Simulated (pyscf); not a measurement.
Concerted two-bond exchange: H₃C–C⁺(CH₃)–CH₃ -> H₃C–CH⁺–CH₂–CH₃

Gas phase, singlet surface, charge 1. Bonds broken: C1–H5, C2–C4. Bonds formed: C1–C4, C2–H5. Optimised with ωB97X-D3(BJ)/def2-SVP in PySCF. MP2 and CC: frozen core, UHF for open shells. ΔMP2 is the change of the MP2 total energy from the triple- to the quadruple-zeta basis.

Transition state (Å):

```xyz
13

C      0.6726     0.6005    -0.6736
C     -0.2600     0.1047     0.2678
C     -1.5574    -0.4977    -0.2511
C     -0.4548     1.2376     1.3757
H      0.3714    -0.6199     0.8500
H      1.6543     0.9683    -0.3382
H      0.4683     0.6526    -1.7564
H     -1.3660    -1.2953    -0.9836
H     -2.1825     0.2756    -0.7236
H     -2.1292    -0.9307     0.5814
H     -1.0117     2.0788     0.9423
H     -1.0546     0.7720     2.1688
H      0.4985     1.5868     1.7954
```

One imaginary mode, 400i cm⁻¹; descent along it reached the two sides named.

| bond | change | reactant side (Å) | saddle | product side |
|---|---|---|---|---|
| C1–H5 | breaks | 1.115 | 1.975 | 2.160 |
| C2–C4 | breaks | 1.464 | 1.597 | 1.979 |
| C1–C4 | forms | 2.530 | 2.424 | 1.611 |
| C2–H5 | forms | 2.020 | 1.124 | 1.100 |

Electronic energies relative to the reactant's lowest minimum found (kcal/mol):

| level | barrier | reaction energy | reverse barrier |
|---|---|---|---|
| ωB97X-D3(BJ)/def2-TZVP | 35.2 | +14.8 | 20.4 |
| PBE/def2-TZVP | 35.9 | +14.2 | 21.7 |
| r²SCAN/def2-TZVP | 37.1 | +15.3 | 21.8 |
| B3LYP-D3(BJ)/def2-TZVP | 35.1 | +14.6 | 20.5 |
| PBE0-D3(BJ)/def2-TZVP | 36.2 | +14.6 | 21.6 |
| M06-2X/def2-TZVP | 34.4 | +14.4 | 19.9 |
| ωB97M-D3(BJ)/def2-TZVP | 35.3 | +14.7 | 20.6 |
| HF/def2-TZVP | 34.2 | +15.0 | 19.2 |
| MP2/def2-QZVPP | 33.6 | +14.4 | 19.2 |
| CCSD/def2-TZVPP | 33.4 | +14.3 | 19.1 |
| CCSD(T)/def2-TZVPP | 32.9 | +14.1 | 18.7 |
| CCSD(T)/def2-TZVPP + ΔMP2(QZVPP) | 33.0 | +14.1 | 18.9 |

With CCSD(T)/def2-TZVPP + ΔMP2(QZVPP) energies and thermal terms (ideal gas, 1 atm, RRHO with modes under 100 cm⁻¹ raised to 100, one conformer, R ln 2 for chiral ones without a mode under 150 cm⁻¹), in kcal/mol:

```tsv
T (K)	ΔH‡	ΔG‡	ΔH	ΔG
298	32.9	33.5	+14.2	+14.1
600	32.2	34.3	+14.1	+14.1
900	31.6	35.5	+14.0	+14.1
1200	31.0	36.9	+14.0	+14.1
```

This is the saddle that the search found; another between the same sides may lie lower. The CCSD(T) − MP2 part came from the unnamed code, without density fitting, on the same reference.
